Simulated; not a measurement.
`CCCCCC(C)(C)C` + `O[Si](F)(Cl)Cl` → `CO[Si](F)(Cl)Cl` + `CCCCC(C)(C)C`  (substitution at a C–C bond)

Computed with an electronic-structure code on PBE0-D4/def2-TZVP structures; ΔE is electronic, products minus reactants. CBS: MP2 limit from def2 TZ/QZ plus the TZ coupled-cluster correction, frozen cores. Functionals use def2-TZVPP. One conformer a species, not always the lowest.

```
        level  ΔE (kcal/mol)
    r2SCAN-D4           11.1
HF/def2-TZVPP            7.5
```

What does CCSD(T)/CBS give? (An estimate is asked.)

The calculation gave: +12.0 kcal/mol. The listed levels differ from it by -0.9, -4.5 kcal/mol.

Largest T1 diagnostic among the species: 0.010.

In def2-TZVPP, CCSD(T) changes the Hartree–Fock value by +4.3 kcal/mol (the triples alone add +0.4 kcal/mol) and MP2 changes it by +5.5 kcal/mol. The D4 term adds +1.0 kcal/mol with B3LYP and +0.6 kcal/mol with PBE0; it sums over pairs of atoms, weighted by their polarisabilities, and B3LYP, whose exchange is more repulsive, gets the larger term.

B3LYP here is the variant with VWN-RPA as its local correlation; programs differ in this.

CCSD(T)/CBS has its own doubt, a few kJ/mol and more with outer-core shells, so smaller differences from it don't rank the levels.

Wall-clock times of runs on species here: PBE0-D4/def2-TZVP vibrational analysis (2 runs), 1.7 to 1.9 min each. They ran on 2 to 4 threads (processor not recorded). Development build of the program.
